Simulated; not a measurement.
All-electron atom: Db V in [Rn] 5f14 6d1. Calculated with a radial shooting solver on a logarithmic mesh with Libxc functionals: scalar-relativistic Kohn-Sham, exchange-only PBE, spin-polarised, spherical densities, finite nucleus; open shells are filled with parallel spins first (spin-orbit coupling, left out, can overturn this in heavy ions); Fermi nuclear charge, rms radius 5.96 fm (estimated from 0.836 A^(1/3) + 0.57 fm).

Local quantities along the radius. ELF = 1/(1 + alpha^2) is the electron localisation function; alpha = (tau - tau_W)/tau_unif compares the Pauli kinetic energy density with that of the uniform gas (summed over spins); s = |grad rho|/(2 (3 pi^2)^(1/3) rho^(4/3)) is the reduced gradient; 4 pi r^2 rho is in e/bohr. tau is taken from the large components.

r (bohr)     ELF    alpha       s  4 pi r^2 rho
0.0006514  1.000  0.01451   1.169         28.26
0.0008829  1.000  0.01739   1.010         40.07
0.001206   1.000  0.02173  0.8855         56.13
0.001635   0.999  0.02827  0.7980         75.89
0.002233   0.998  0.03936  0.7395         99.77
0.003027   0.997  0.05862  0.7109         124.4
0.004135   0.991  0.09747  0.7097         146.4
0.005604   0.969   0.1797  0.7335         158.7
0.007656   0.874   0.3795  0.7694         157.2
0.01038    0.602   0.8137  0.7588         144.8
0.01417    0.350    1.364  0.5865         136.8
0.01921    0.412    1.195  0.3422         154.1
0.02624    0.671   0.7010  0.2925         195.0
0.03585    0.743   0.5888  0.3999         214.9
0.04859    0.511   0.9773  0.4762         187.3
0.06638    0.364    1.323  0.2741         172.8
0.08997    0.640   0.7495  0.2212         207.7
0.1229     0.617   0.7875  0.4032         188.7
0.1666     0.329    1.430  0.2894         140.4
0.2276     0.647   0.7385  0.1984         161.1
0.3084     0.620   0.7828  0.4652         121.1
0.4213     0.293    1.555  0.3689         63.05
0.571      0.626   0.7722  0.2574         61.43
0.7801     0.542   0.9191  0.4431         43.26
1.057      0.474    1.053  0.5151         23.87
1.444      0.526   0.9485  0.7485         11.24
1.973      0.315    1.474   1.394         3.270
2.674      0.063    3.861   2.778        0.5702
3.653      0.007    12.04   6.434       0.05870
4.951      0.000    62.93   21.54      0.002900

On this mesh the ELF has minima near r = 0.017, 0.066, 0.17, 0.42, 0.91 bohr, which separate the shells, and maxima near 0.036 (0.74), 0.10 (0.70), 0.26 (0.71), 0.57 (0.63), 1.4 (0.53).

Self-consistent cycle (total energy in hartree, residual of the potential): 1: -39389.16178, 4e+01; 2: -39432.25701, 2e+01; 3: -39439.31665, 2e+00; 4: -39437.98613, 2e+00; 5: -39438.55728, 4e-01; 6: -39438.59474, 7e-02; 7: -39438.59711, 1e-02; 8: -39438.59722, 5e-03; 9: -39438.59723, 4e-04; 10: -39438.59723, 1e-04; 11: -39438.59724, 2e-05; 12: -39438.59724, 1e-06; 13: -39438.59724, 4e-08; 14: -39438.59724, 2e-08.

Time and hardware: the run behind this took 0.5 s of wall time on one thread of Arm Neoverse N1. The host was shared with other jobs.
